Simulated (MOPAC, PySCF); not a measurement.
cyclo-B9N9, neutral singlet in the gas phase. The multiplicity was assumed; other spin states weren't computed. The geometry has D9h symmetry (within 0.05 Å) and had no frequency check at the DFT level, so a distortion to lower symmetry isn't ruled out.

Cartesian coordinates (Å):
```xyz
18

B      3.6331    -0.0050    -0.0033
N      3.6071     1.3072    -0.0056
B      2.7865     2.3315    -0.0059
N      1.9230     3.3198    -0.0061
B      0.6360     3.5769    -0.0039
N     -0.6607     3.7789    -0.0015
B     -1.8119     3.1487    -0.0011
N     -2.9352     2.4700    -0.0007
B     -3.4121     1.2472     0.0015
N     -3.8364     0.0053     0.0036
B     -3.4158    -1.2379     0.0053
N     -2.9426    -2.4620     0.0069
B     -1.8211    -3.1438     0.0052
N     -0.6716    -3.7772     0.0034
B      0.6257    -3.5786     0.0022
N      1.9133    -3.3248     0.0009
B      2.7796    -2.3390    -0.0001
N      3.6031    -1.3170    -0.0010
```
Charge 0, spin multiplicity 1.

All levels are single points at this geometry (CAM-B3LYP-D3(BJ)/def2-SVP); Pople sets use spherical d functions. Orbital energies aren't observables, and empty levels follow the basis.

```
level                               HOMO (eV)  LUMO (eV)  gap (eV)  dipole (D)  vertical IE, Delta-SCF (eV)
----------------------------------  ---------  ---------  --------  ----------  ---------------------------
CAM-B3LYP-D3(BJ)/def2-SVP in PySCF      -9.04      -0.06      8.97        0.00                         9.60
PBE0-D3(BJ)/def2-SVP in PySCF           -7.88      -1.17      6.70        0.00                         9.26
B3LYP/6-31G* in PySCF                   -7.36      -1.10      6.27        0.00                         8.90
PBE/6-31G* in PySCF                     -6.46      -1.84      4.62        0.00                            –
HF/6-31G* in PySCF                     -10.57       2.86     13.43        0.00                            –
PM7 in MOPAC                            -8.82      -2.40      6.42        0.00                            –
```
